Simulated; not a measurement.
System: CH₇ClOSi₂, net charge 0, singlet state. 
Geometry from a B3LYP-D3(BJ)/def2-TZVP optimisation:
```xyz
12

Si     0.5899     0.0014    -0.7186
C      2.1473    -0.9930    -0.6185
Cl     0.8006     1.7248     0.4194
O     -0.6605    -0.8608    -0.1335
Si    -2.1093    -0.7867     0.6420
H      0.2816     0.4469    -2.0904
H      2.0455    -1.9118    -1.2002
H      2.9923    -0.4259    -1.0127
H      2.3654    -1.2619     0.4163
H     -2.9968     0.1920    -0.0260
H     -1.9090    -0.3891     2.0523
H     -2.7155    -2.1331     0.5817
```

Total electronic energies in hartree. Cores are frozen in the correlated levels unless marked. Spin-orbit coupling is left out. Non-relativistic unless marked X2C. CBS(X,Y): correlation extrapolated as X^-3; Hartree-Fock from the larger set. [CCSD(T)-MP2]/basis is that difference in the basis named.

| level | program | energy (Eh) |
|---|---|---|
| HF/aug-cc-pV(D+d)Z | unnamed code | -1154.36459 |
| HF/cc-pwCVTZ | unnamed code | -1154.44770 |
| r2SCAN-D4/def2-TZVPD | unnamed code + dftd4 | -1156.82273 |
| B3LYP-D3(BJ)/def2-TZVPD | unnamed code + dftd3 | [?] |
| PBE0/STO-3G | unnamed code | -1143.10329 |
| PBE0/def2-SVP | unnamed code | [?] |
| PBE0-D4/def2-TZVPD | unnamed code + dftd4 | -1156.44309 |
| BHLYP-D3(BJ)/def2-TZVPD | unnamed code + dftd3 | -1156.92662 |
| r2SCANh-D4/def2-TZVPD | unnamed code + dftd4 | -1156.81366 |
| r2SCAN0-D4/def2-TZVPD | unnamed code + dftd4 | -1156.80118 |
| LC-wPBE-D4/def2-TZVPD | unnamed code + dftd4 | -1156.60511 |
| B2GP-PLYP-D4/def2-TZVPD | unnamed code + dftd4 | [?] |
| B2PLYP-D4/def2-TZVPD | unnamed code + dftd4 | -1156.51063 |
| PBE-QIDH/def2-TZVPD | unnamed code | -1156.16672 |
| MP2/cc-pV(T+d)Z | unnamed code | -1155.29059 |
| SCS-MP2/STO-3G | unnamed code | -1141.42072 |
| SCS-MP2/aug-cc-pV(D+d)Z | unnamed code | -1155.06816 |
| CCSD/cc-pVTZ | unnamed code | -1155.33858 |
| CCSD/aug-cc-pV(Q+d)Z | unnamed code | -1155.43928 |
| CCSD(T)/aug-cc-pV(T+d)Z | unnamed code | -1155.40638 |
| X2C-CCSD(T)/cc-pVTZ-DK | unnamed code | -1158.05001 |
| RI-MP2/CBS(aug-cc-pV(T+d)Z,aug-cc-pV(Q+d)Z)+[CCSD(T)-MP2]/aug-cc-pV(D+d)Z | unnamed code | -1155.5192 |
| CCSD(T)/CBS(aug-cc-pV(T+d)Z,aug-cc-pV(Q+d)Z) | unnamed code | -1155.5180 |

**Question.** Fill in the missing entries.

**Answer.** 
- B3LYP-D3(BJ)/def2-TZVPD, energy (Eh): -1157.04896
- PBE0/def2-SVP, energy (Eh): -1155.92129
- B2GP-PLYP-D4/def2-TZVPD, energy (Eh): -1156.35884
